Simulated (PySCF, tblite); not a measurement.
Isomers of C2H7NSSi2. Computed with GFN2-xTB (tblite): harmonic, unscaled wavenumbers at the GFN2-xTB geometry, gas phase. This tight-binding method is rough: wavenumbers can miss measured ones by several per cent, in bad cases by 10 to 20. Modes of hydrogen on silicon and sulfur can be 10 to 20 % off. One conformer each.

Electronic energies: PBE0/pcSseg-1 single points on the GFN2-xTB geometries (PySCF, gas phase).

```tsv
SMILES	electronic energy, lowest = 0 (kcal/mol)
C#C[SiH2]S[SiH2]N	11.6
N#C[SiH2]CS[SiH3]	16.4
C[SiH2][Si@H](S)C#N	0.0
C#C[Si@@H](S)N[SiH3]	12.2
N#C[SiH2]SC[SiH3]	17.5
CS[SiH2][SiH2]C#N	13.4
```

Question: How do GFN2-xTB zero-point energies change the relative energies?

Answer: 
```tsv
SMILES	ZPE (kcal/mol)	of it from modes above 1550 cm⁻¹	electronic (kcal/mol)	with ZPE, lowest = 0 (kcal/mol)	lowest mode (cm⁻¹)	rings
C[SiH2][Si@H](S)C#N	49.3	29.4	0.0	0.0	6	0
C#C[SiH2]S[SiH2]N	49.5	31.0	11.6	11.9	31	0
C#C[Si@@H](S)N[SiH3]	47.4	29.4	12.2	10.3	34	0
CS[SiH2][SiH2]C#N	49.8	29.1	13.4	13.9	23	0
N#C[SiH2]CS[SiH3]	48.4	28.4	16.4	15.5	36	0
N#C[SiH2]SC[SiH3]	48.5	28.4	17.5	16.7	31	0
```

The zero-point energies span 2.4 kcal/mol, from `C#C[Si@@H](S)N[SiH3]` to `CS[SiH2][SiH2]C#N`. The lowest isomer stays, but the order above it changes.

Question: And how do the electronic energies of GFN2-xTB itself compare?

Answer: `C[SiH2][Si@H](S)C#N` 23.6; `C#C[SiH2]S[SiH2]N` 0.4; `C#C[Si@@H](S)N[SiH3]` 0.0; `CS[SiH2][SiH2]C#N` 22.1; `N#C[SiH2]CS[SiH3]` 17.1; `N#C[SiH2]SC[SiH3]` 19.1 kcal/mol, lowest = 0. Against the energies above, taken from the same isomer `C[SiH2][Si@H](S)C#N`, the largest difference is 35.8 kcal/mol.

Question: What do entropy and thermal enthalpy add at 298.15 K and 1 bar (rigid rotor, harmonic oscillator, one conformer each)?

Answer: 
| SMILES | point group | symmetry number | S (cal/(mol K)) | H − H(0) (kcal/mol) | ZPE + H − H(0) − TS (kcal/mol) |
| --- | --- | --- | --- | --- | --- |
| C#C[SiH2]S[SiH2]N | C1 | 1 | 102.7 | 7.25 | 26.2 |
| C#C[Si@@H](S)N[SiH3] | C1 | 1 | 104.3 | 7.45 | 23.8 |
| N#C[SiH2]CS[SiH3] | Cs | 1 | 101.7 | 6.99 | 25.1 |
| N#C[SiH2]SC[SiH3] | C1 | 1 | 100.3 | 6.91 | 25.5 |

Not tabulated: `C[SiH2][Si@H](S)C#N` (lowest mode only 6 cm⁻¹); `CS[SiH2][SiH2]C#N` (lowest mode only 23 cm⁻¹).

Wall-clock times with 13 atoms in the input: PBE0/pcSseg-1 NMR shielding in PySCF (6 runs), 21 to 88 s each. They ran on one thread of Arm Neoverse V1 or Intel Xeon at 2.5 GHz. The times give a sense of scale. The hosts were shared with other jobs, which can slow a run.
